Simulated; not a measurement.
A barrier at the coupled-cluster level

Start structure (C2H9NSi, singlet), relaxed at PBE0-D4/def2-TZVP:

```xyz
13
angstrom
Si -0.9229 0.1236 0.7571
C 0.5149 -0.9166 0.1657
C 0.8829 -0.6948 -1.2979
N -0.5495 1.7986 0.5856
H 0.1957 2.2088 1.1258
H -1.2478 -0.2980 2.1560
H -2.1347 -0.1052 -0.0786
H 1.3739 -0.7021 0.8136
H 0.2652 -1.9679 0.3505
H 0.0552 -0.9653 -1.9589
H 1.7486 -1.2935 -1.5933
H 1.1194 0.3541 -1.4900
H -1.3007 2.4582 0.4647
```

The step: C₂H₉NSi (CC[SiH2]N) → SiNH₃ ([NH][SiH2]) + C₂H₆ (CC); bonds formed: C2–H5; bonds broken: Si1–C2, N4–H5. Program: an electronic-structure code. Basis: def2-TZVPP and def2-QZVPP. Cores are frozen in the correlated methods. Extrapolation: Hartree–Fock as exp(−7.88 √X), correlation as X^−2.97. Energies below are by CCSD(T) at an estimated basis limit (MP2 extrapolated from triple and quadruple zeta, plus CCSD(T) − MP2 in triple zeta).

Q: What are the electronic barrier and the energy of the step, from the start structure to the end structure? (An estimate is asked for; the value comes from the calculation.)

A: By the calculation: Barrier 3.581 eV; step energy 2.128 eV (uphill); reverse barrier, their difference, 1.453 eV. Barrier and step energy count from the start structure, the reverse barrier from the end structure.

The saddle point: One imaginary mode of 1329i cm⁻¹.
| pair | start (Å) | saddle (Å) | end (Å) |
| --- | --- | --- | --- |
| C2–H5 | 3.29 | 1.31 | 1.09 |
| Si1–C2 | 1.87 | 2.10 | 3.38 |
| N4–H5 | 1.01 | 1.50 | 3.57 |

Zero-point energy (harmonic, PBE0-D4): ZPE is 2.947 eV at the start and 2.774 eV at the saddle, so the barrier goes from 3.581 to 3.409 eV.

First-order rate constant out of the start structure at 498 K by transition-state theory, with harmonic vibrational free energies alone and no tunnelling: ΔA‡ = 3.426 eV, so k = (kB T/h) exp(−ΔA‡/kB T) ≈ 10^-22 s⁻¹ (an order of magnitude at best: rotation, the number of equivalent paths and anharmonicity are left out).

T1 diagnostic: at most 0.016.

Labels in which every atom is bracketed show which atoms are joined, not bond orders.

For scale, one of the runs: CCSD(T)/def2-TZVPP, 261 basis functions, launched by `dft run in.yaml --threads 4 --pin off --events-out ev --progress --plain --max-ram 9574MiB`. Time: 120 s of wall clock on 4 CPU threads of an Arm Neoverse V2; the host was shared. Peak host memory: 6.2 GiB.
